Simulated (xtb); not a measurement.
xtb input (GFN1-xTB):

```bash
xtb mol.xyz --gfn 1 --sp --chrg 1 --uhf 1
```
mol.xyz:
```
3

Mg     0.00000000     0.00000000     0.00000000
Cl     0.00000000     0.00000000     2.24671056
Cl    -0.00000000    -0.00000000    -2.24671056
```

End of the output:

```
         :::::::::::::::::::::::::::::::::::::::::::::::::::::
         ::                     SUMMARY                     ::
         :::::::::::::::::::::::::::::::::::::::::::::::::::::
         :: total energy              -8.711078468512 Eh    ::
         :: gradient norm              0.015899886583 Eh/a0 ::
         :: HOMO-LUMO gap              3.265293963319 eV    ::
         ::.................................................::
         :: SCC energy                -8.718275639751 Eh    ::
         :: -> electrostatic           0.129376540219 Eh    ::
         :: repulsion energy           0.008036241376 Eh    ::
         :: dispersion energy         -0.000839070137 Eh    ::
         :: halogen bond corr.         0.000000000000 Eh    ::
         :: add. restraining           0.000000000000 Eh    ::
         :: total charge               1.000000000000 e     ::
         :::::::::::::::::::::::::::::::::::::::::::::::::::::

           -------------------------------------------------
          |                Property Printout                |
           -------------------------------------------------

    * Orbital Energies and Occupations

         #    Occupation            Energy/Eh            Energy/eV
      -------------------------------------------------------------
         1        2.0000           -1.1579921             -31.5106
         2        2.0000           -1.1413826             -31.0586
         3        2.0000           -0.7206117             -19.6088
         4        2.0000           -0.6903483             -18.7853
         5        2.0000           -0.6903483             -18.7853
         6        1.9969           -0.6811602             -18.5353
         7        1.5015           -0.6756750             -18.3861
         8        1.5015           -0.6756750             -18.3861 (HOMO)
         9                         -0.5556776             -15.1208 (LUMO)
        10                         -0.3670003              -9.9866
        11                         -0.3670003              -9.9866
        12                         -0.2808905              -7.6434
        13                         -0.2808905              -7.6434
Note: The following floating-point exceptions are signalling: IEEE_DENORMAL
normal termination of xtb
        14                         -0.2808810              -7.6432
        15                         -0.2808810              -7.6432
        16                         -0.2808171              -7.6414
        17                         -0.2808171              -7.6414
        18                         -0.2806440              -7.6367
        19                         -0.2677001              -7.2845
       ...                                ...                  ...
        22                          0.0776559               2.1131
      -------------------------------------------------------------
                  HL-Gap            0.1199973 Eh            3.2653 eV
             Fermi-level           -0.6456727 Eh          -17.5696 eV

  Mulliken/CM5 charges         n(s)   n(p)   n(d)
     1Mg    0.56133  0.69108   0.832  0.606  0.000
     2Cl    0.21934  0.15446   1.920  4.863 -0.002
     3Cl    0.21934  0.15446   1.920  4.863 -0.002

Wiberg/Mayer (AO) data.
largest (>0.10) Wiberg bond orders for each atom

 ---------------------------------------------------------------------------
     #   Z sym  total        # sym  WBO       # sym  WBO       # sym  WBO
 ---------------------------------------------------------------------------
     1  12 Mg   2.061 --     2 Cl   1.030     3 Cl   1.030
     2  17 Cl   1.349 --     1 Mg   1.030     3 Cl   0.319
     3  17 Cl   1.349 --     1 Mg   1.030     2 Cl   0.319
 ---------------------------------------------------------------------------

Topologies differ in total number of bonds
Writing topology from bond orders to xtbtopo.mol

 dipole moment from electron density (au)
     X       Y       Z
   0.0000   0.0000  -0.0000  total (Debye):    0.000

           -------------------------------------------------
          | TOTAL ENERGY               -8.711078468512 Eh   |
          | GRADIENT NORM               0.015899886583 Eh/α |
          | HOMO-LUMO GAP               3.265293963319 eV   |
           -------------------------------------------------

------------------------------------------------------------------------
------------------------------------------------------------------------
 total:
 SCF:
```
